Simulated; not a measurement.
Relaxation of Al(Et)2 (intended: SMILES C[CH2][Al][CH2]C; reference geometry (rough xTB geometry)). Method: PBE0/def2-TZVP, unrestricted.

Input:
```yaml
crystal:
  periodic: [false, false, false]
  atoms:
    - { symbol: Al, position_ang: [0.6218, 0.7721, 0.2488] }
    - { symbol: C, position_ang: [1.5955, -0.7783, 1.1371] }
    - { symbol: C, position_ang: [1.2638, -2.1741, 0.5869] }
    - { symbol: H, position_ang: [1.4679, -0.791, 2.2293] }
    - { symbol: H, position_ang: [2.6741, -0.5851, 0.979] }
    - { symbol: H, position_ang: [1.3778, -2.1987, -0.4961] }
    - { symbol: H, position_ang: [0.233, -2.4396, 0.8185] }
    - { symbol: H, position_ang: [1.9135, -2.9368, 1.0153] }
    - { symbol: C, position_ang: [-1.2553, 0.7792, -0.5472] }
    - { symbol: C, position_ang: [-1.5718, 2.1832, -1.0962] }
    - { symbol: H, position_ang: [-2.0281, 0.5007, 0.1864] }
    - { symbol: H, position_ang: [-1.3554, 0.0462, -1.3632] }
    - { symbol: H, position_ang: [-0.8376, 2.4726, -1.851] }
    - { symbol: H, position_ang: [-1.5349, 2.9263, -0.2968] }
    - { symbol: H, position_ang: [-2.564, 2.2235, -1.551] }
basis:
  gaussian: { orbitals: def2-TZVP }
hamiltonian:
  xc: pbe0
magnetization:
  spin_polarized: true
  initial_magnetization: 1
relax:
  f_tol: 0.004
  max_steps: 150
  escape_saddle: false
```

Output:

```
[...]
these checks for a lower state are left out or cut short: starts, cluster_reference, orbital_swaps, neighbouring_geometries, increment
integrals: 0.14 GiB planned
1439 factors; their error is unknown
mean field: 1.72 GiB planned
mean field -10900.33670525 eV, -400.5799854043 hartree, gradient 2.7e-5 eV, S^2 0.751853; 0 other end points of the search recorded, 0 dependent functions left out
the calculation of the forces begins
reference -10900.33674395 eV, -400.5799868265 hartree; 24, 23 occupied and 197, 198 virtual orbitals, 1439 factors
relax step  12: F+E_penalty+E_count = -10900.33670525 eV  Δ(F+E_penalty+E_count) = -5.245e-5 eV  max|allowed force component| = 2.520e-3 eV/Å  Δτ_max = 0.0062 Å  (28 SCF iters, accepted)
these checks for a lower state are left out or cut short: starts, cluster_reference, orbital_swaps, neighbouring_geometries, increment
integrals: 0.14 GiB planned
1439 factors; their error is unknown
mean field: 1.72 GiB planned
mean field evaluation 96: about -10900.3417 eV, gradient 9.8e-1 eV
mean field -10900.33678154 eV, -400.5799882081 hartree, gradient 2.2e-5 eV, S^2 0.751851; 0 other end points of the search recorded, 0 dependent functions left out
the calculation of the forces begins
reference -10900.33682024 eV, -400.5799896303 hartree; 24, 23 occupied and 197, 198 virtual orbitals, 1439 factors
relax step  13: F+E_penalty+E_count = -10900.33678154 eV  Δ(F+E_penalty+E_count) = -7.629e-5 eV  max|allowed force component| = 6.023e-3 eV/Å  Δτ_max = 0.0252 Å  (35 SCF iters, accepted)
these checks for a lower state are left out or cut short: starts, cluster_reference, orbital_swaps, neighbouring_geometries, increment
integrals: 0.14 GiB planned
1439 factors; their error is unknown
mean field: 1.72 GiB planned
mean field -10900.33677123 eV, -400.5799878289 hartree, gradient 1.1e-5 eV, S^2 0.751849; 0 other end points of the search recorded, 0 dependent functions left out
the calculation of the forces begins
reference -10900.33680993 eV, -400.5799892511 hartree; 24, 23 occupied and 197, 198 virtual orbitals, 1439 factors
relax step  14: F+E_penalty+E_count = -10900.33677123 eV  Δ(F+E_penalty+E_count) = +1.032e-5 eV  max|allowed force component| = 2.682e-2 eV/Å  Δτ_max = 0.0518 Å  (35 SCF iters, rejected (line search))
these checks for a lower state are left out or cut short: starts, cluster_reference, orbital_swaps, neighbouring_geometries, increment
integrals: 0.14 GiB planned
1439 factors; their error is unknown
mean field: 1.72 GiB planned
mean field -10900.33683210 eV, -400.5799900659 hartree, gradient 2.2e-5 eV, S^2 0.751849; 0 other end points of the search recorded, 0 dependent functions left out
the calculation of the forces begins
reference -10900.33687079 eV, -400.5799914880 hartree; 24, 23 occupied and 197, 198 virtual orbitals, 1439 factors
relax step  15: F+E_penalty+E_count = -10900.33683210 eV  Δ(F+E_penalty+E_count) = -5.055e-5 eV  max|allowed force component| = 6.577e-3 eV/Å  Δτ_max = 0.0252 Å  (35 SCF iters, accepted)
these checks for a lower state are left out or cut short: starts, cluster_reference, orbital_swaps, neighbouring_geometries, increment
integrals: 0.14 GiB planned
1439 factors; their error is unknown
mean field: 1.72 GiB planned
mean field -10900.33684783 eV, -400.5799906441 hartree, gradient 2.3e-5 eV, S^2 0.751847; 0 other end points of the search recorded, 0 dependent functions left out
the calculation of the forces begins
reference -10900.33688652 eV, -400.5799920660 hartree; 24, 23 occupied and 197, 198 virtual orbitals, 1439 factors
relax step  16: F+E_penalty+E_count = -10900.33684783 eV  Δ(F+E_penalty+E_count) = -1.573e-5 eV  max|allowed force component| = 1.203e-2 eV/Å  Δτ_max = 0.0258 Å  (35 SCF iters, accepted)
these checks for a lower state are left out or cut short: starts, cluster_reference, orbital_swaps, neighbouring_geometries, increment
integrals: 0.14 GiB planned
1439 factors; their error is unknown
mean field: 1.72 GiB planned
mean field evaluation 128: about -10900.3369 eV, gradient 1.7e-5 eV
mean field -10900.33686181 eV, -400.5799911577 hartree, gradient 1.7e-5 eV, S^2 0.751846; 0 other end points of the search recorded, 0 dependent functions left out
the calculation of the forces begins
reference -10900.33690050 eV, -400.5799925795 hartree; 24, 23 occupied and 197, 198 virtual orbitals, 1439 factors
relax step  17: F+E_penalty+E_count = -10900.33686181 eV  Δ(F+E_penalty+E_count) = -1.398e-5 eV  max|allowed force component| = 8.083e-3 eV/Å  Δτ_max = 0.0020 Å  (27 SCF iters, accepted)
these checks for a lower state are left out or cut short: starts, cluster_reference, orbital_swaps, neighbouring_geometries, increment
integrals: 0.14 GiB planned
1439 factors; their error is unknown
mean field: 1.72 GiB planned
mean field -10900.33687136 eV, -400.5799915088 hartree, gradient 1.2e-5 eV, S^2 0.751846; 0 other end points of the search recorded, 0 dependent functions left out
the calculation of the forces begins
reference -10900.33691005 eV, -400.5799929304 hartree; 24, 23 occupied and 197, 198 virtual orbitals, 1439 factors
relax step  18: F+E_penalty+E_count = -10900.33687136 eV  Δ(F+E_penalty+E_count) = -9.553e-6 eV  max|allowed force component| = 3.741e-3 eV/Å  Δτ_max = 0.0028 Å  (30 SCF iters, accepted)
these checks for a lower state are left out or cut short: starts, cluster_reference, orbital_swaps, neighbouring_geometries, increment
integrals: 0.14 GiB planned
1439 factors; their error is unknown
mean field: 1.72 GiB planned
mean field -10900.33687965 eV, -400.5799918134 hartree, gradient 2.2e-5 eV, S^2 0.751844; 0 other end points of the search recorded, 0 dependent functions left out
the calculation of the forces begins
reference -10900.33691833 eV, -400.5799932348 hartree; 24, 23 occupied and 197, 198 virtual orbitals, 1439 factors
relax step  19: F+E_penalty+E_count = -10900.33687965 eV  Δ(F+E_penalty+E_count) = -8.289e-6 eV  max|allowed force component| = 1.193e-3 eV/Å  Δτ_max = 0.0097 Å  (35 SCF iters, accepted)
these checks for a lower state are left out or cut short: starts, cluster_reference, orbital_swaps, neighbouring_geometries, increment
integrals: 0.14 GiB planned
1439 factors; their error is unknown
mean field: 1.72 GiB planned
mean field -10900.33688289 eV, -400.5799919327 hartree, gradient 2.3e-5 eV, S^2 0.751843; 0 other end points of the search recorded, 0 dependent functions left out
the calculation of the forces begins
reference -10900.33692157 eV, -400.5799933539 hartree; 24, 23 occupied and 197, 198 virtual orbitals, 1439 factors
relax step  20: F+E_penalty+E_count = -10900.33688289 eV  Δ(F+E_penalty+E_count) = -3.245e-6 eV  max|allowed force component| = 7.520e-4 eV/Å  Δτ_max = 0.0109 Å  (35 SCF iters, accepted)
integrals: 0.14 GiB planned
1439 factors; their error is unknown
mean field: 1.72 GiB planned
mean field evaluation 160: about -10900.3462 eV, gradient 2.7e-2 eV
mean field -10900.33688289 eV, -400.5799919326 hartree, gradient 8.2e-5 eV, S^2 0.751843; 1 other end points of the search recorded, 0 dependent functions left out
the calculation of the forces begins
reference -10900.33692157 eV, -400.5799933538 hartree; 24, 23 occupied and 197, 198 virtual orbitals, 1439 factors
Total energy: -10900.33692157 eV, -400.5799933538 hartree
Atom 0 at     0.794686     0.927799     0.385851 Å, force    -0.000030    -0.000374     0.000098 eV/Å
Atom 1 at     1.625041    -0.733866     1.087028 Å, force    -0.000346    -0.000516    -0.000084 eV/Å
Atom 2 at     1.043828    -2.042389     0.551137 Å, force     0.000390     0.000752     0.000415 eV/Å
Atom 3 at     1.518998    -0.688630     2.180457 Å, force     0.000166     0.000012    -0.000605 eV/Å
Atom 4 at     2.706462    -0.688719     0.913273 Å, force    -0.000512     0.000029     0.000090 eV/Å
Atom 5 at     1.178059    -2.133094    -0.530454 Å, force    -0.000127     0.000034     0.000291 eV/Å
Atom 6 at    -0.029639    -2.119676     0.744014 Å, force     0.000347    -0.000086    -0.000129 eV/Å
Atom 7 at     1.516743    -2.919349     1.005876 Å, force    -0.000117    -0.000054    -0.000117 eV/Å
Atom 8 at    -0.961368     0.788539    -0.524614 Å, force    -0.000012     0.000477    -0.000273 eV/Å
Atom 9 at    -1.608529     2.060049    -1.062824 Å, force     0.000230    -0.000512     0.000223 eV/Å
Atom 10 at    -1.628539     0.291628     0.195272 Å, force     0.000266     0.000134    -0.000290 eV/Å
Atom 11 at    -0.824308     0.053388    -1.330941 Å, force    -0.000120     0.000302     0.000460 eV/Å
Atom 12 at    -0.974349     2.550375    -1.806316 Å, force    -0.000303    -0.000137     0.000329 eV/Å
Atom 13 at    -1.782694     2.790472    -0.268153 Å, force     0.000058    -0.000279    -0.000420 eV/Å
Atom 14 at    -2.574091     1.863672    -1.539807 Å, force     0.000111     0.000217     0.000012 eV/Å
Dipole moment:    -0.029635    -0.105855     0.001253 e Å
```

Vibrations at the relaxed geometry, end of the output:

```
Atom 8 at    -0.961368     0.788539    -0.524614 Å, force    -0.000016     0.000460    -0.000253 eV/Å
Atom 9 at    -1.608529     2.060049    -1.062824 Å, force     0.000247    -0.000510     0.000227 eV/Å
Atom 10 at    -1.628539     0.291628     0.195272 Å, force     0.000270     0.000136    -0.000292 eV/Å
Atom 11 at    -0.824308     0.053388    -1.330941 Å, force    -0.000123     0.000306     0.000454 eV/Å
Atom 12 at    -0.974348     2.550375    -1.806316 Å, force    -0.000300    -0.000138     0.000330 eV/Å
Atom 13 at    -1.782694     2.790472    -0.268153 Å, force     0.000058    -0.000276    -0.000420 eV/Å
Atom 14 at    -2.574091     1.863672    -1.539807 Å, force     0.000109     0.000218     0.000017 eV/Å
Dipole moment:    -0.029636    -0.105856     0.001255 e Å
Vibrations: 26.63 45.66 86.36 190.32 191.87 203.24 317.65 498.97 517.84 540.42 616.07 901.41 911.47 944.58 958.78 1023.46 1043.52 1196.21 1198.68 1244.90 1245.81 1403.00 1405.87 1423.90 1433.36 1487.56 1488.75 1498.74 1499.50 2997.74 3013.19 3029.34 3033.16 3036.81 3061.00 3089.15 3093.87 3107.09 3107.92 cm⁻¹, zero-point energy 3.478613 eV
```

Outcome: the intended bonds are there; minimum. <S²> = 0.75. Bonds are judged by distance (1.2 times the sum of covalent radii, 1.32 for bridging hydrogen, 1.5 where pieces are held stiffly; atoms across a flat four-ring of two O, N, S or halogen bridges, and doubly bridged s-block atoms, are not joined).
